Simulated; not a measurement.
ClF₂H₃Si₂ (`F[SiH](F)[SiH2]Cl`). The species carries charge 0 and has multiplicity 1.

Cartesian coordinates in Å:
```
F -1.487 -1.432 0.862
Si -0.416 -0.274 1.065
F 0.717 -0.840 2.031
Si 0.540 0.264 -1.010
Cl -0.946 1.129 -2.143
H -1.088 0.848 1.758
H 1.640 1.247 -0.849
H 1.040 -0.941 -1.714
```

Task: List the harmonic frequencies (cm⁻¹, unscaled) at PBE0-D4/def2-TZVP. (Best estimate.)

Result: the program gave: 33, 80, 174, 201, 318, 424, 501, 552, 680, 769, 815, 833, 884, 935, 947, 2232, 2245, 2250.

Task: Is this a minimum?

Result: Yes, all 18 modes are real.

Task: Give the ideal-gas thermochemistry at 298.15 K and 1 bar (rigid rotor, harmonic oscillator; point group C1, symmetry number 1).

Result: Zero-point energy 89.0 kJ/mol; H(298) − E = 110.4 kJ/mol; entropy 367.2 J/(mol·K), of which translation 169.8, rotation 118.9, vibration 78.5; G(298) − E = 1.0 kJ/mol. Modes under 100 cm⁻¹ are hindered rotations or soft bends, so the harmonic entropy is rough.

Task: Rotational constants (cm⁻¹)?

Result: 0.1572, 0.03972, 0.03426.

Wall-clock times of runs on this molecule (8 atoms): PBE0-D4/def2-TZVP relaxation, 20 s; PBE0-D4/def2-TZVP vibrational analysis, 93 s. They ran on 4 threads of Arm Neoverse V1. The hosts were shared, so the times are rough. The program was a development build.
